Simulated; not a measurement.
Values are calculated unless marked as measured or tabulated.
Q: Species: Po23+. Configuration: [Kr] 4d10 4f14 5s1. Level of theory: Dirac Kohn-Sham, BLYP, spin-unpolarised, spherical densities, finite nucleus; Fermi nuclear charge, rms radius 5.5628 fm (a radial shooting solver on a logarithmic mesh with Libxc functionals). Some entries of the table are withheld. Estimate them.

| orbital | occ. | eigenvalue (hartree) | <1/r> (bohr^-1) | r(max) (bohr) |
|---|---|---|---|---|
| 1s1/2 | 2 | -3441.276 | 105.1 | 0.009479 |
| 2s1/2 | 2 | -638.1949 | 26.12 | 0.05547 |
| 2p1/2 | 2 | -614.7191 | (1) | 0.04039 |
| 2p3/2 | 4 | -524.3629 | (2) | 0.04834 |
| 3s1/2 | 2 | -170.6376 | 9.581 | 0.1560 |
| 3p1/2 | 2 | -159.9411 | 9.497 | 0.1451 |
| 3p3/2 | 4 | -139.5951 | 8.038 | 0.1611 |
| 3d3/2 | 4 | -122.0191 | 7.941 | 0.1247 |
| 3d5/2 | 6 | -117.7126 | 7.622 | 0.1291 |
| 4s1/2 | 2 | -55.25103 | 4.103 | 0.3490 |
| 4p1/2 | 2 | -50.54649 | 3.998 | 0.3459 |
| 4p3/2 | 4 | -45.41627 | 3.500 | 0.3775 |
| 4d3/2 | 4 | -37.73186 | 3.320 | 0.3670 |
| 4d5/2 | 6 | -36.75867 | 3.211 | 0.3764 |
| 4f5/2 | 6 | -26.72579 | 2.932 | 0.3269 |
| 4f7/2 | 8 | -26.48750 | 2.892 | 0.3310 |
| 5s1/2 | 1 | -24.80326 | (3) | 0.7147 |
| 5p1/2 | 0 | -22.91702 | 1.865 | 0.7337 |
| 5p3/2 | 0 | -21.45729 | 1.704 | 0.7884 |
| 6s1/2 | 0 | -14.49480 | 1.139 | 1.278 |

A: 
(1) 2p1/2 <1/r> (bohr^-1): 26.09
(2) 2p3/2 <1/r> (bohr^-1): 20.53
(3) 5s1/2 <1/r> (bohr^-1): 1.943

Run time: the run behind this needed 0.11 s of wall time on one thread (processor not recorded).
